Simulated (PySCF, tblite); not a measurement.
C3H8N2Si.
Atom-mapped SMILES: `[CH2:1]=[CH:2]/[CH:3]=[N:4]/[SiH2:5][NH2:6]` (hydrogens: H7, H8 on C1; H9 on C2; H10 on C3; H11, H12 on Si5; H13, H14 on N6)

Structure used (GFN2-xTB), in Å, numbered top down from 1:
```
atom  x, y, z in Å
C1    -2.4436    0.8832   -0.3154
C2    -2.2159   -0.0711    0.5811
C3    -0.8948   -0.6446    0.8083
N4     0.1272   -0.2399    0.2005
Si5    1.7766   -0.7243    0.2191
N6     2.5945    0.7484    0.5886
H7    -3.4221    1.3021   -0.4773
H8    -1.6324    1.2647   -0.9123
H9    -3.0171   -0.4700    1.1893
H10   -0.8662   -1.4537    1.5525
H11    2.2254   -1.6799    1.2363
H12    1.9663   -1.2798   -1.1293
H13    2.2048    1.6008    0.2188
H14    3.5966    0.7635    0.4977
```

Method used: wB97X-D/def2-SVPD in PySCF (dipole) on a GFN2-xTB geometry, gas phase.

Masses are those of the commonest isotopes; rigid-rotor values at the optimised geometry. The values belong to one conformer with, in the numbering `[CH2:1]=[CH:2]/[CH:3]=[N:4]/[SiH2:5][NH2:6]`, C1–C2–C3–N4 2°, C3–N4–Si5–N6 -125°, N4–Si5–N6–H -35° and -169°.

(1) Give the principal moments of inertia and the rotational constants in cm⁻¹.

(2) What kind of rotor is it?

(3) Is it planar, by Δ = Ic − Ia − Ib?

(4) Give the other two planar moments, Paa and Pbb, and the rms extents of the mass along the axes.

(5) Where do the levels up to J = 5 lie, in MHz?

(6) Which lines would a microwave search look for?

(7) Estimate the classical rotational partition function at 100 K, 200 K and 298.15 K.

Answers

(1) Ia = 64.51, Ib = 386.71, Ic = 421.99 u·Å²; 505379 MHz·u·Å²/I gives 7834, 1307 and 1198 MHz, that is A = 0.26131, B = 0.04359, C = 0.03995 cm⁻¹.

(2) A near-prolate asymmetric top. Ray's parameter κ = (2B − A − C)/(A − C) = -0.967; −1 is the prolate and +1 the oblate limit.

(3) Not planar: Δ = Ic − Ia − Ib = -29.23 u·Å². For a rigid frame Δ = −2 Σ m c², so Σ m c² = 14.61 u·Å² lies off the ab plane: 5.56 from hydrogen and 9.06 from heavier atoms. The atom farthest from that plane is 1.73 Å away.

(4) Paa = Σ m a² = (Ib + Ic − Ia)/2 = 372.10 and Pbb = Σ m b² = (Ia + Ic − Ib)/2 = 49.90 u·Å². With the mass M = 100.05 u, the rms extents √(P/M) along a, b and c are 1.93, 0.71, 0.38 Å.

(5) Above 0(0,0):
J = 1: 1(0,1) 2504, 1(1,1) 9031, 1(1,0) 9141
J = 2: 2(0,2) 7512, 2(1,2) 13931, 2(1,1) 14259, 2(2,1) 33840, 2(2,0) 33841
J = 3: 3(0,3) 15020, 3(1,3) 21280, 3(1,2) 21935, 3(2,2) 41353, 3(2,1) 41360, 3(3,1) 74263, 3(3,0) 74263
J = 4: 4(0,4) 25024, 4(1,4) 31076, 4(1,3) 32169, 4(2,3) 51370, 4(2,2) 51391, 4(3,2) 84283, 4(3,1) 84283, 4(4,1) 130352, 4(4,0) 130352
J = 5: 5(0,5) 37519, 5(1,5) 43320, 5(1,4) 44959, 5(2,4) 63890, 5(2,3) 63937, 5(3,3) 96810, 5(3,2) 96810, 5(4,2) 142878, 5(4,1) 142878, 5(5,1) 202110, 5(5,0) 202110
The levels of one J sum to (2J + 1)J(J + 1)(A + B + C)/3.

(6) The dipole components are |μa| = 0.74 D, |μb| = 0.13 D, |μc| = 0.04 D. Intensities carry the squares of the components, which stand as 1.00 : 0.03 : 0.00 (a : b : c). Some lines, for components of 0.1 D or more:

```tsv
type	branch	J(Ka,Kc)	MHz	lower level (cm⁻¹)
a	Q	4(1,3) ← 4(1,4)	1093	1.037
a	R	2(1,2) ← 1(1,1)	4900	0.301
b	Q	2(1,1) ← 2(0,2)	6747	0.251
b	Q	3(1,2) ← 3(0,3)	6915	0.501
a	R	3(0,3) ← 2(0,2)	7508	0.251
a	R	3(1,2) ← 2(1,1)	7676	0.476
a	R	4(3,1) ← 3(3,0)	10021	2.477
a	R	5(1,5) ← 4(1,4)	12243	1.037
a	R	5(2,3) ← 4(2,2)	12546	1.714
b	Q	4(2,2) ← 4(1,3)	19222	1.073
b	Q	3(2,1) ← 3(1,2)	19425	0.732
b	Q	2(2,0) ← 2(1,1)	19582	0.476
b	Q	4(2,3) ← 4(1,4)	20294	1.037
b	Q	5(2,4) ← 5(1,5)	20570	1.445
b	R	2(2,1) ← 1(1,0)	24699	0.305
b	R	4(2,2) ← 3(1,3)	30111	0.710
b	R	3(3,0) ← 2(2,1)	40423	1.129
b	R	4(3,1) ← 3(2,2)	42930	1.379
b	R	5(3,3) ← 4(2,2)	45419	1.714
b	Q	4(4,0) ← 4(3,1)	46069	2.811
b	R	4(4,1) ← 3(3,0)	56090	2.477
b	R	4(4,0) ← 3(3,1)	56090	2.477
b	Q	5(5,1) ← 5(4,2)	59232	4.766
b	R	5(5,0) ← 4(4,1)	71758	4.348
```

(7) Point group C1, symmetry number σ = 1; q = (√π/σ)·√((kT/h)³/(ABC)), k/h = 20836.6 MHz/K: 48100 at 100 K, 136000 at 200 K, 248000 at 298.15 K.

Its GFN2-xTB frequencies are all real (lowest 47 cm⁻¹). No vibrational averaging or centrifugal distortion is included, and the geometry carries the error of its method. A rigid rotor knows nothing of inversion at nitrogen, which can split or shift real lines. Quadrupole hyperfine structure (14N) is left out.

The run took 54 s of wall time on an Arm Neoverse N1 with one thread, shared host, and the process peaked at 0.77 GiB of memory. This is the wB97X-D/def2-SVPD job that gave the dipole, with the excitations it also computed.
